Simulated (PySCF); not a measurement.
H4P, charge +1, singlet, geometry from GFN2-xTB.

The PySCF input:
```python
from pyscf import gto, scf, dft

mol = gto.Mole()
mol.atom = '''
    P    -0.00000000   -0.00000000   -0.00000000
    H    -0.00987336    1.28259337   -0.49515063
    H     1.12686123   -0.65279636   -0.44086058
    H    -1.11826107   -0.66909633   -0.43831456
    H     0.00127320    0.03929932    1.37432577
'''
mol.basis = 'def2-svp'
mol.charge = 1
mol.verbose = 4
mol.build()

mf = dft.RKS(mol)
mf.xc = 'lda,vwn'
mf.kernel()
```

Predict the Mulliken (on the basis functions themselves) charges in atom order from SVWN5/def2-SVP run with PySCF.

P1 0.27, H2 0.18, H3 0.18, H4 0.18, H5 0.18

What HOMO-LUMO gap does SVWN5/def2-SVP give?

11.28 eV

Give the number of basis functions at the level SVWN5/def2-SVP.

38

What total energy does SVWN5/def2-SVP give?

-342.020213 Ha

Give the nuclear repulsion energy at the level SVWN5/def2-SVP.

24.5074 Eh

What is the computed HOMO energy (SVWN5/def2-SVP)?

-17.88 eV
